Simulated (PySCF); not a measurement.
An unknown gives this computed stick spectrum. Method: PySCF, TDDFT PBE0/def2-SVPD, vertical, gas phase, core orbitals frozen in the response. Geometries: GFN2-xTB, one conformer each.

```
state  E (eV)       f  main configurations (H = HOMO, L = LUMO)
   S1    4.96   0.218                                 H→L (94%)
   S2    5.48   0.069                               H→L+1 (75%)
   S3    5.75  0.0096      H→L+4 (43%), H-1→L (27%), H→L+2 (9%)
   S4    5.80   0.012     H-1→L (32%), H→L+2 (24%), H→L+4 (17%)
   S5    5.87   0.051      H→L+2 (50%), H-1→L (28%), H→L+1 (9%)
   S6    6.04   0.026                   H→L+3 (82%), H→L+4 (9%)
   S7    6.23   0.010     H→L+5 (54%), H→L+4 (17%), H-2→L (12%)
   S8    6.32   0.050                  H-2→L (70%), H→L+5 (13%)
```

Triplets computed (Tamm–Dancoff): 3.69, 4.27, 5.09 eV.

Question: Which structure fits?
A. `C#C[C@@]1(C=C)[SiH2][C@@H]1C`
B. `Fc1ccc([SiH3])nc1`
C. `c1(ccccc1)NC`

Answer: A. Its S1, at 4.96 eV, is the highest among the candidates; the nearest of the others has S1 at 4.70 eV. S1 is HOMO→LUMO (94%). Löwdin shares by element: HOMO carbon 44% or more, silicon 17% (atoms not listed hold the other 38%); LUMO silicon 38%, hydrogen 19% or more, carbon 10% or more (atoms not listed hold the other 34%). At the same level the other candidates give, for their lowest levels:
- `Fc1ccc([SiH3])nc1`: 4.54 eV (f 0.003); 5.01 eV (f 0.000); 5.38 eV (f 0.068); 6.18 eV (f 0.124); 6.88 eV (f 0.000); T1 3.83 eV; HOMO -7.53, LUMO -1.32 eV
- `CNc1ccccc1`: 4.70 eV (f 0.040); 5.32 eV (f 0.004); 5.51 eV (f 0.214); 5.93 eV (f 0.008); 6.09 eV (f 0.004); T1 3.80 eV; HOMO -5.71, LUMO -0.01 eV

The values belong to the conformer `[CH:1]#[C:2][C@@:3]1([CH:4]=[CH2:5])[SiH2:6][C@@H:7]1[CH3:8]`: C2–C3–C4–C5 10°.

Cost: 3 timed runs behind this (TDDFT PBE0/def2-SVPD; inputs of 14 to 18 atoms) took 38 to 95 s of wall time each, on one thread of Arm Neoverse N1 (where recorded). Some hosts were shared, so the times are rough.
